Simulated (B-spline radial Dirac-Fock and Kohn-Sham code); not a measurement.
Cm⁷⁺: scattering cross sections and density moments

System: curium as Cm⁷⁺ in the configuration 1s2 2s2 2p6 3s2 3p6 3d10 4s2 4p6 4d10 4f14 5s2 5p6 5d10 5f5 6s2 6p4.

Input file task.json (cfg lists n, l and occupation; rrms is the nuclear radius in fm):

```json
{"items": [{
  "Z": 96,
  "q": 7,
  "cfg": [[1, 0, 2], [2, 0, 2], [2, 1, 6], [3, 0, 2], [3, 1, 6], [3, 2, 10], [4, 0, 2], [4, 1, 6], [4, 2, 10], [4, 3, 14], [5, 0, 2], [5, 1, 6], [5, 2, 10], [5, 3, 5], [6, 0, 2], [6, 1, 4]],
  "A": 247,
  "rrms": 5.8153,
  "do": ["scatter"],
  "s": [0.0, 0.05, 0.1, 0.15, 0.2, 0.25, 0.3, 0.35, 0.4, 0.45, 0.5, 0.6, 0.7, 0.8, 0.9, 1.0, 1.1, 1.2, 1.4, 1.6, 1.8, 2.0, 2.5, 3.0, 3.5, 4.0, 5.0, 6.0],
  "pz": [0, 0.1, 0.13, 0.18, 0.23, 0.31, 0.41, 0.55, 0.73, 0.96, 1.3, 1.7, 2.3, 3.0, 4.0, 5.3, 7.0, 9.3, 12.0, 16.0, 22.0],
  "hv_scatter": [1000, 5000, 17479.3, 20000, 30000, 50000, 200000, 1000000]
}]}
```

Launch: `python xray_run.py task.json out`

Level of theory: Dirac-Fock orbitals of the configuration average with a finite nucleus; a radial finite-basis atomic code.

```
Sum of ⟨r⟩                          : 40.56 bohr
Sum of ⟨r²⟩                         : 35.90 bohr²
Sum of ⟨1/r⟩                        : 847.21 per bohr
Langevin diamagnetic susceptibility : -28.4 × 10⁻⁶ cm³/mol
Lamb shielding (α²/3)Σ⟨1/r⟩         : 15040 ppm
```

Coherent scattering is the Thomson cross section weighted by f₀², without anomalous dispersion; incoherent scattering is Klein-Nishina weighted by S. The Lamb formula is the non-relativistic shielding expression. Electron correlation is left out.

| hν (keV) | coherent (b) | incoherent (b) | incoherent per electron (b) |
| --- | --- | --- | --- |
| 1 | 5170 | 0.5523 | 0.00621 |
| 5 | 3736 | 7.067 | 0.0794 |
| 17.4793 | 1369 | 21.12 | 0.237 |
| 20 | 1171 | 22.88 | 0.257 |
| 30 | 693.6 | 27.87 | 0.313 |
| 50 | 337.6 | 33.08 | 0.372 |
| 200 | 33.61 | 32.82 | 0.369 |
| 1000 | 1.672 | 18.54 | 0.208 |

Incoherent scattering overtakes coherent scattering between 200 and 1000 keV.

Values without a named source are computed, but for edge energies of neutral atoms, which are taken from tables.
